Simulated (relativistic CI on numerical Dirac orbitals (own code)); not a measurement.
Calculated levels, Ds L

Computed by Dirac-Coulomb-Breit CI, orbitals from a KLI potential per configuration, QED by a radiative potential, unscaled Slater integrals (own radial code, finite nucleus).

CI space (outside the closed core [Kr]): 4d10.4f14.5s, 4d10.4f14.5p, 4d10.4f14.5d, 4d10.4f13.5s2, 4d10.4f14.5f, 4d10.4f14.5g, 4d10.4f13.5s.5p, 4d9.4f14.5s2, 4d10.4f14.6s, 4d10.4f13.5s.5d, 4d10.4f14.6p, 4d10.4f13.5s.5f, 4d9.4f14.5s.5p, 4d10.4f14.6d, 4d10.4f13.5s.6s, 4d10.4f14.6f, 4d10.4f13.5s.5g. Double excitations out of closed p, d and f shells are left out; levels of such configurations are missing from the list, as are those of other unlisted configurations, and high levels can miss mixing partners.

The lowest level is 4d10.4f14.5s 2S_1/2, with 100 % of that term; Hund's rules for 4d10.4f14.5s give 2S with J = 1/2, in agreement.

```tsv
No.	Configuration	Term	J	E (Ry)	%	Next component (%)	Landé g	Lifetime (s)
1	4d10.4f14.5s	2S	1/2	0.0000	100		1.994	
2	4d10.4f14.5p	2P°	1/2	8.0016	100		0.658	1.22e-11
3	4d10.4f14.5p	2P°	3/2	26.1782	100		1.329	3.49e-13
4	4d10.4f13.5s2	2F°	7/2	27.6199	100		1.134	9.21e-04
5	4d10.4f13.5s2	2F°	5/2	30.1148	100		0.847	3.17e-06
6	4d10.4f13.5s.5p	4D	7/2	34.7290	31	27 4F	1.176	2.04e-09
7	4d10.4f13.5s.5p	2G	9/2	35.3120	41	33 4G	1.179	2.27e-11
8	4d10.4f13.5s.5p	2G	7/2	35.3287	33	27 2F	1.109	2.34e-11
9	4d10.4f13.5s.5p	2D	5/2	35.3439	39	26 2F	1.081	2.25e-11
10	4d10.4f13.5s.5p	4G	5/2	37.2427	55	16 2F	0.770	8.82e-10
11	4d10.4f13.5s.5p	2G	7/2	37.8242	42	31 4G	0.985	2.24e-11
12	4d10.4f13.5s.5p	4F	3/2	37.8626	43	39 2D	0.664	2.67e-12
13	4d10.4f13.5s.5p	2D	5/2	37.8702	29	27 2F	0.980	2.32e-11
14	4d10.4f14.5d	2D	3/2	38.3083	93	3 4d10.4f13.5s.5p 4F	0.784	2.19e-13
15	4d10.4f14.5d	2D	5/2	41.4240	100		1.196	1.07e-12
16	4d10.4f13.5s.5p	4G	11/2	53.0412	100		1.265	1.04e-08
17	4d10.4f13.5s.5p	2D	3/2	53.1987	74	23 4D	0.867	1.11e-09
18	4d10.4f13.5s.5p	4D	5/2	53.2466	38	30 2F	1.144	2.39e-11
19	4d10.4f13.5s.5p	2F	7/2	53.3236	34	29 4D	1.220	2.24e-11
20	4d10.4f13.5s.5p	4F	9/2	53.3343	55	27 2G	1.237	3.47e-11
21	4d10.4f13.5s.5p	2D	5/2	54.1336	68	19 2F	1.113	2.59e-13
22	4d10.4f13.5s.5p	2G	9/2	54.2202	72	15 4F	1.145	2.30e-13
23	4d10.4f13.5s.5p	2F	7/2	54.4332	68	16 2G	1.118	2.21e-13
24	4d10.4f13.5s.5p	4D	1/2	55.4190	100		-0.016	1.04e-08
25	4d10.4f13.5s.5p	4D	3/2	55.5876	63	24 4F	0.946	1.72e-11
26	4d10.4f13.5s.5p	2G	9/2	55.6802	60	36 4G	1.134	9.04e-11
27	4d10.4f13.5s.5p	4F	5/2	55.7878	48	22 4D	1.059	1.16e-10
28	4d10.4f13.5s.5p	4F	7/2	55.8323	32	29 4G	1.095	1.54e-11
29	4d10.4f14.5f	2F°	5/2	56.0720	100		0.852	6.47e-13
30	4d10.4f13.5s.5p	2D	3/2	56.6063	72	26 4F	0.689	2.50e-13
31	4d10.4f13.5s.5p	2G	7/2	56.7426	69	17 2F	0.951	2.31e-13
32	4d10.4f13.5s.5p	2F	5/2	56.9132	69	13 4G	0.874	2.21e-13
33	4d10.4f14.5f	2F°	7/2	56.9538	100		1.139	9.18e-13
34	4d10.4f13.5s.5d	4P°	5/2	65.3432	59	28 4D°	1.468	2.46e-13
35	4d9.4f14.5s2	2D	5/2	65.3612	99	1 4d10.4f13.5s.5p 2D	1.190	1.62e-13
36	4d10.4f13.5s.5d	2H°	9/2	65.6600	50	34 4H°	0.966	1.96e-13
37	4d10.4f13.5s.5d	2P°	3/2	65.6710	43	20 2D°	1.200	2.50e-13
38	4d10.4f13.5s.5d	4F°	7/2	65.7493	39	29 4D°	1.209	2.08e-13
39	4d10.4f13.5s.5d	2H°	11/2	65.8204	46	42 4H°	1.122	2.05e-13
40	4d10.4f13.5s.5d	2F°	5/2	65.9633	33	28 2D°	1.020	2.21e-13
41	4d10.4f13.5s.5d	2G°	9/2	66.0470	32	29 4G°	1.154	2.04e-13
42	4d10.4f13.5s.5d	2G°	7/2	66.0820	41	25 2F°	1.021	2.06e-13
43	4d10.4f14.6s	2S	1/2	66.6804	100		1.998	8.81e-14
44	4d10.4f13.5s.5d	4H°	7/2	68.0690	84	13 2G°	0.701	1.97e-13
45	4d10.4f13.5s.5d	2D°	3/2	68.1665	22	22 4D°	1.036	1.73e-13
46	4d10.4f13.5s.5d	2D°	5/2	68.2948	27	26 2F°	0.965	2.06e-13
47	4d10.4f13.5s.5d	4D°	1/2	68.3281	55	28 2P°	0.629	1.98e-13
48	4d10.4f13.5s.5d	4F°	3/2	68.3541	43	27 2D°	0.872	2.08e-13
49	4d10.4f13.5s.5d	2H°	9/2	68.3585	47	38 4H°	0.962	2.06e-13
50	4d10.4f13.5s.5d	4G°	5/2	68.5073	55	24 2F°	0.778	2.08e-13
51	4d10.4f13.5s.5d	2G°	7/2	68.6300	36	31 4G°	1.005	2.06e-13
52	4d10.4f13.5s.5d	4H°	13/2	68.6729	100		1.224	1.00e-12
53	4d10.4f13.5s.5d	2D°	5/2	68.8496	50	19 4P°	1.243	9.73e-13
54	4d10.4f13.5s.5d	2D°	3/2	68.8773	55	29 2P°	1.026	3.99e-13
55	4d10.4f13.5s.5d	4G°	11/2	68.9860	65	26 2H°	1.206	9.91e-13
56	4d10.4f13.5s.5d	4F°	9/2	68.9892	55	35 2G°	1.228	9.77e-13
57	4d10.4f13.5s.5d	2F°	7/2	69.0028	43	35 4D°	1.222	9.72e-13
58	4d10.4f13.5s.5d	2P°	1/2	69.1072	95	5 4P°	0.744	1.00e-13
59	4d10.4f13.5s.5d	2H°	11/2	69.2179	68	16 4G°	1.120	1.09e-12
60	4d10.4f13.5s.5d	2P°	3/2	69.3330	84	7 4P°	1.302	1.18e-13
61	4d10.4f13.5s.5d	2D°	5/2	69.3451	54	33 2F°	1.074	1.08e-12
62	4d10.4f13.5s.5d	2F°	7/2	69.4174	62	22 2G°	1.101	1.09e-12
63	4d10.4f13.5s.5d	2G°	9/2	69.4940	68	14 2H°	1.093	1.07e-12
64	4d10.4f14.5g	2G	7/2	70.8066	100		0.885	1.26e-12
65	4d10.4f14.6p	2P°	1/2	70.8236	99		0.661	1.10e-13
66	4d10.4f14.5g	2G	9/2	70.9571	100		1.108	1.45e-12
67	4d10.4f13.5s.5d	4P°	1/2	70.9896	78	15 4D°	2.127	9.16e-13
68	4d10.4f13.5s.5d	4D°	3/2	71.2070	49	31 4P°	1.270	7.48e-13
69	4d10.4f13.5s.5d	2H°	11/2	71.3107	59	34 4H°	1.110	1.00e-12
70	4d10.4f13.5s.5d	4D°	5/2	71.3638	38	34 4F°	1.165	9.87e-13
```

Energies count from the lowest computed level; ° marks odd parity; lifetimes are radiative, by E1, M1, E2, M2, E3 decay to levels of this space only.

The mean weight of the leading LS term, summed over parents, in these 70 levels is 64 %, and that of the leading jj configuration (from the same eigenvectors) 98 %, so jj coupling describes them better and the LS labels are nominal.

At this charge energies of transitions that change n are usually good to better than 1 %, and those within a shell (Δn = 0) to a few per cent.

LS names give the leading component of a level, which can be under half, so a name can repeat, a term be missing and a line seem to break the LS rules.

Cost: the calculation behind this needed 0.81 s of wall time on one thread of AMD EPYC 9R45 (Zen 5). The host was shared, so the time is rough.
